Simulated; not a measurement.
Results of a calculation; reference values are marked as such.
Neutral astatine, 85 electrons, occupied as [Hg] 6p5. Code: a radial shooting solver on a logarithmic mesh with Libxc functionals. Model: Dirac Kohn-Sham, HCTH/407, spin-unpolarised, spherical densities, finite nucleus; open shells fill j = l - 1/2 first; Fermi nuclear charge, rms radius 5.5391 fm.

X-ray form factor f0, the Fourier transform of the density (f0(0) = 85):

sin(theta)/lambda (1/angstrom),f0 (electrons)
0.05,83.664
0.1,80.272
0.15,75.995
0.2,71.652
0.25,67.562
0.3,63.782
0.4,57.012
0.5,51.118
0.6,46.043
0.8,38.011
1,31.895
1.25,25.862
1.5,21.304
2,15.948

Timing: the calculation behind this took 0.18 s of wall time on one thread (processor not recorded).
